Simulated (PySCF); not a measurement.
## In(THF)Cl3: computed shieldings and shifts

In(THF)Cl3, C4H8Cl3InO, point group C1.

Bonds: In1-O2, In1-Cl15, In1-Cl16, In1-Cl17, O2-C3, O2-C6, C3-C4, C4-C5, C5-C6. C3 carries H7, H8; C4 carries H9, H10; C5 carries H11, H12; C6 carries H13, H14.

GIAO calculations in PySCF 2.14.0 with density-fitted response routines on the PBE0-D3(BJ)/def2-SVP structure: isolated species, scalar relativity only through the core potential, equivalent atoms averaged; basis pcSseg-1 (def2-TZVP on In).

(1) Give the isotropic shieldings (ppm) with PBE0, wB97X-D.

(2) And the chemical shifts, against references computed in the same way?

(3) Which part of the shielding of Cl15/Cl16/Cl17 depends on the functional?

## Answers

(1) 
```csv
atoms,environment,PBE0,wB97X-D
Cl15/Cl16/Cl17,chlorine bonded to In,959,977
O2,"oxygen bonded to 2 C, In",247.0,254.2
C3/C6,"carbon bonded to C, O, 2 H",112.2,112.4
C4/C5,"carbon bonded to 2 C, 2 H",158.9,159.1
H7/H8/H13/H14,"hydrogen on a carbon bonded to C, O",27.20,27.34
H9/H10/H11/H12,hydrogen on a carbon bonded to 2 C,29.18,29.30
HOMO–LUMO gap (eV),–,6.76,10.35
```

(2) 
```csv
atoms,"nucleus, reference",PBE0,wB97X-D
Cl15/Cl16/Cl17,"³⁵Cl, HCl",-16,-37
O2,"¹⁷O, H2O",87.6,79.0
C3/C6,"¹³C, TMS",72.2,72.2
C4/C5,"¹³C, TMS",25.5,25.4
H7/H8/H13/H14,"¹H, TMS",4.07,4.04
H9/H10/H11/H12,"¹H, TMS",2.09,2.08
```

(3) Diamagnetic: PBE0 1149, wB97X-D 1149 ppm; paramagnetic: PBE0 -189, wB97X-D -172 ppm. The diamagnetic part, set mainly by inner electrons, hardly moves; the paramagnetic part goes with low-lying magnetically allowed excitations and carries the spread.

In is described by an effective core potential, so it has no shielding of its own here; spin–orbit effects on the atoms bonded to it, which can be large, are absent, and the values of these neighbours are rough. The averaged H atoms aren't alike in the static structure (σ from 26 to 28 ppm); the average presumes fast exchange among these sites. Experimental scales use liquid or dissolved standards, which lie at an offset from isolated H2O (liquid H2O: subtract about 36 ppm).

Wall time of the runs with 17 atoms in the input: PBE0/pcSseg-1 In:def2-TZVP NMR shielding, 72 s; wB97X-D/pcSseg-1 In:def2-TZVP NMR shielding, 85 s. They ran on one thread of Arm Neoverse V2. This isn't a like-for-like benchmark. The hosts were shared, so the times are rough.
